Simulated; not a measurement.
Neutral oganesson, 118 electrons, occupied as [Rn] 5f14 6d10 7s2 7p6 (a chosen configuration; the ground configuration is not known). Calculated with a radial shooting solver on a logarithmic mesh with Libxc functionals: Dirac Kohn-Sham, LDA (Slater exchange, Perdew-Wang correlation), spin-unpolarised, spherical densities, finite nucleus; Fermi nuclear charge, rms radius 6.14 fm (estimated from 0.836 A^(1/3) + 0.57 fm).

X-ray form factor f0, the Fourier transform of the density (f0(0) = 118):

sin(theta)/lambda (1/angstrom)  f0 (electrons)
0.05                                   116.267
0.1                                    111.875
0.15                                   106.324
0.2                                    100.624
0.25                                    95.171
0.3                                     90.065
0.4                                     80.920
0.5                                     73.097
0.6                                     66.414
0.8                                     55.731
1                                       47.717
1.25                                    40.367
1.5                                     35.003
2                                       27.203

Cost: the run behind this took 0.21 s of wall time on one thread (processor not recorded).
